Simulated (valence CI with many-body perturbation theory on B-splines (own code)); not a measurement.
E1 line list for Lr20+

Level of theory: relativistic CI+MBPT: five valence electrons over a frozen Dirac-Fock core [Xe] 4f14 5d10, a basis of 7 s, 7 p, 7 d, 7 f, 4 g, 2 h functions for each j, with the one-electron correlation potential Σ1 (screened to all orders), the two-electron term Σ2, the three-electron term Σ3, Breit, model QED; selected single and double excitations, second order for the rest, scaled by the run's own slope (own B-spline code, finite nucleus).

No measured levels were compared; by estimate terms of the open shell hold to a few per cent of their energy, and close levels can change places. Core correlation moves these levels by up to 21000 cm⁻¹, and in measured spectra 5 to 20 % of such shifts remained as error; rates that hang on mixing are uncertain with them. Among the levels kept, up to 550 cm⁻¹ of a level comes from second order outside the variational space, and about a tenth of that is noise between levels of different J, which matters for small intervals.

Lines 1 to 47 of 47 in falling wavelength, among levels below 164460 cm⁻¹, chosen from the strongest by gf and those to the six lowest levels. Wavelengths and rates use the calculated energies, so an error of 2000 cm⁻¹ moves a line at 2203 nm by 44 % and its rate by three times that or more. Electric multipoles are in the length gauge, E1 and E2 with the static RPA response of the core. Weak lines are less certain than strong ones. Lines between different terms over intervals too small for the method are left out, as are lines whose strength nearly cancels. Where a level lies close to another of its J and parity, the split of strength between their lines is uncertain. The highest levels of a list are the least certain.

Levels are named by their leading jj configuration (3d3/2^4 stands for four electrons in 3d with j = 3/2), which in mixed levels can hold well under half, so a name can repeat and another be missing. Letters in brackets count levels of one name in rising energy.

| λ vac (nm) | Upper | Lower | A (s⁻¹) | log gf | Branch % |
| --- | --- | --- | --- | --- | --- |
| 2203 | (5f5/2^4 6s) J=9/2 | (5f5/2 5f7/2 6s^2 6p1/2) J=9/2 | 1.75e+00 | -5.89 | 0.0 |
| 2007 | (5f5/2^4 6s) J=9/2 | (5f5/2 5f7/2 6s^2 6p1/2) J=11/2 | 1.49e-01 | -7.04 | 0.0 |
| 1899 | (5f5/2 5f7/2 6s^2 6p1/2) J=9/2 | (5f5/2^4 6s) J=7/2 | 4.59e-02 | -7.61 | 0.0 |
| 1181 | (5f5/2 5f7/2 6s^2 6p1/2) J=7/2 | (5f5/2^4 6s) J=7/2 | 7.52e-01 | -6.90 | 0.1 |
| 950.8 | (5f5/2 5f7/2^2 6s^2) J=5/2 [c] | (5f5/2^4 6s) J=7/2 | 2.39e-01 | -7.71 | 0.0 |
| 587.3 | (5f5/2^4 6s) J=7/2 | (5f5/2^2 6s^2 6p1/2) J=7/2 | 4.49e+02 | -4.73 | 0.3 |
| 537.4 | (5f5/2^4 6s) J=7/2 | (5f5/2^2 6s^2 6p1/2) J=5/2 | 4.25e+02 | -4.83 | 0.3 |
| 443.1 | (5f5/2^4 6s) J=7/2 | (5f7/2^3 6s^2) J=5/2 | 1.62e+01 | -6.42 | 0.0 |
| 372.7 | (5f5/2^4 6s) J=9/2 | (5f5/2^2 6s^2 6p1/2) J=7/2 | 5.03e+02 | -4.98 | 0.1 |
| 333.8 | (5f5/2^4 6s) J=7/2 | (5f5/2 5f7/2^2 6s^2) J=9/2 [c] | 2.52e+01 | -6.47 | 0.0 |
| 300.6 | (5f5/2^4 6s) J=7/2 | (5f5/2 5f7/2^2 6s^2) J=7/2 [d] | 1.01e+02 | -5.96 | 0.1 |
| 293.2 | (5f5/2^4 6s) J=7/2 | (5f5/2^2 6s^2 6p1/2) J=9/2 | 8.49e+02 | -5.06 | 0.5 |
| 281.3 | (5f5/2^4 6s) J=7/2 | (5f5/2 5f7/2^2 6s^2) J=7/2 [c] | 4.09e+00 | -7.41 | 0.0 |
| 252.2 | (5f5/2^4 6s) J=9/2 | (5f7/2^3 6s^2) J=11/2 | 8.88e+00 | -7.07 | 0.0 |
| 251.5 | (5f5/2^4 6s) J=9/2 | (5f5/2 5f7/2^2 6s^2) J=9/2 [c] | 2.41e+02 | -5.64 | 0.0 |
| 232.2 | (5f5/2^4 6s) J=9/2 | (5f5/2 5f7/2^2 6s^2) J=7/2 [d] | 5.41e-01 | -8.36 | 0.0 |
| 230.7 | (5f5/2^4 6s) J=7/2 | (5f7/2^3 6s^2) J=9/2 | 6.01e+00 | -7.42 | 0.0 |
| 227.8 | (5f5/2^4 6s) J=9/2 | (5f5/2^2 6s^2 6p1/2) J=9/2 | 5.08e+03 | -4.40 | 0.8 |
| 220.5 | (5f5/2^4 6s) J=9/2 | (5f5/2 5f7/2^2 6s^2) J=7/2 [c] | 1.22e+02 | -6.05 | 0.0 |
| 200.5 | (5f5/2^4 6s) J=7/2 | (5f5/2 5f7/2^2 6s^2) J=5/2 [b] | 1.22e+02 | -6.23 | 0.1 |
| 188.1 | (5f5/2^4 6s) J=9/2 | (5f7/2^3 6s^2) J=9/2 | 9.19e+01 | -6.31 | 0.0 |
| 163.3 | (5f5/2^4 6s) J=7/2 | (5f5/2 5f7/2^2 6s^2) J=7/2 [b] | 7.25e+01 | -6.64 | 0.0 |
| 160.2 | (5f5/2^4 6s) J=7/2 | (5f5/2 5f7/2^2 6s^2) J=9/2 [b] | 2.83e+02 | -6.06 | 0.2 |
| 152.6 | (5f5/2^4 6s) J=7/2 | (5f5/2 5f7/2^2 6s^2) J=5/2 [a] | 2.20e+02 | -6.21 | 0.1 |
| 141.9 | (5f5/2^4 6s) J=9/2 | (5f5/2 5f7/2^2 6s^2) J=11/2 [b] | 5.47e+01 | -6.78 | 0.0 |
| 140.7 | (5f5/2^4 6s) J=9/2 | (5f5/2 5f7/2^2 6s^2) J=7/2 [b] | 1.21e+03 | -5.44 | 0.2 |
| 138.4 | (5f5/2^4 6s) J=9/2 | (5f5/2 5f7/2^2 6s^2) J=9/2 [b] | 1.78e+02 | -6.29 | 0.0 |
| 133.4 | (5f5/2^4 6s) J=7/2 | (5f5/2 5f7/2^2 6s^2) J=7/2 [a] | 2.23e+03 | -5.32 | 1.4 |
| 130.0 | (5f5/2^4 6s) J=7/2 | (5f5/2 5f7/2^2 6s^2) J=9/2 [a] | 1.56e+03 | -5.50 | 1.0 |
| 121.5 | (5f5/2^4 6s) J=9/2 | (5f5/2 5f7/2^2 6s^2) J=11/2 [a] | 1.56e+03 | -5.46 | 0.2 |
| 118.0 | (5f5/2^4 6s) J=9/2 | (5f5/2 5f7/2^2 6s^2) J=7/2 [a] | 1.14e+03 | -5.62 | 0.2 |
| 115.4 | (5f5/2^4 6s) J=7/2 | (5f5/2^2 5f7/2 6s^2) J=9/2 [b] | 1.50e+03 | -5.62 | 0.9 |
| 115.3 | (5f5/2^4 6s) J=9/2 | (5f5/2 5f7/2^2 6s^2) J=9/2 [a] | 6.73e+03 | -4.87 | 1.0 |
| 111.3 | (5f5/2^4 6s) J=7/2 | (5f5/2^2 5f7/2 6s^2) J=5/2 [b] | 1.03e+02 | -6.81 | 0.1 |
| 103.6 | (5f5/2^4 6s) J=9/2 | (5f5/2^2 5f7/2 6s^2) J=9/2 [b] | 1.39e+04 | -4.65 | 2.1 |
| 102.1 | (5f5/2^4 6s) J=7/2 | (5f5/2^2 5f7/2 6s^2) J=7/2 [b] | 5.10e+03 | -5.20 | 3.2 |
| 99.85 | (5f5/2^4 6s) J=9/2 | (5f5/2^2 5f7/2 6s^2) J=11/2 [b] | 1.44e+03 | -5.67 | 0.2 |
| 95.06 | (5f5/2^4 6s) J=7/2 | (5f5/2^2 5f7/2 6s^2) J=7/2 [a] | 8.65e+04 | -4.03 | 54.8 |
| 93.25 | (5f5/2^4 6s) J=7/2 | (5f5/2^2 5f7/2 6s^2) J=5/2 [a] | 6.87e+03 | -5.15 | 4.3 |
| 92.84 | (5f5/2^4 6s) J=9/2 | (5f5/2^2 5f7/2 6s^2) J=7/2 [b] | 4.12e+03 | -5.27 | 0.6 |
| 88.39 | (5f5/2^4 6s) J=7/2 | (5f5/2^2 5f7/2 6s^2) J=9/2 [a] | 3.19e+04 | -4.52 | 20.2 |
| 86.96 | (5f5/2^4 6s) J=9/2 | (5f5/2^2 5f7/2 6s^2) J=7/2 [a] | 2.98e+05 | -3.47 | 46.2 |
| 82.82 | (5f5/2^4 6s) J=7/2 | (5f5/2^3 6s^2) J=5/2 | 7.78e+02 | -6.19 | 0.5 |
| 81.34 | (5f5/2^4 6s) J=9/2 | (5f5/2^2 5f7/2 6s^2) J=9/2 [a] | 1.78e+05 | -3.75 | 27.7 |
| 73.91 | (5f5/2^4 6s) J=9/2 | (5f5/2^2 5f7/2 6s^2) J=11/2 [a] | 1.96e+03 | -5.79 | 0.3 |
| 65.41 | (5f5/2^4 6s) J=7/2 | (5f5/2^3 6s^2) J=9/2 | 1.89e+04 | -5.01 | 11.9 |
| 61.47 | (5f5/2^4 6s) J=9/2 | (5f5/2^3 6s^2) J=9/2 | 1.30e+05 | -4.13 | 20.2 |

The calculation behind this took 19 min of wall time on one thread of Intel Xeon at 2.3 GHz. The host was shared with other jobs, which can slow a run.
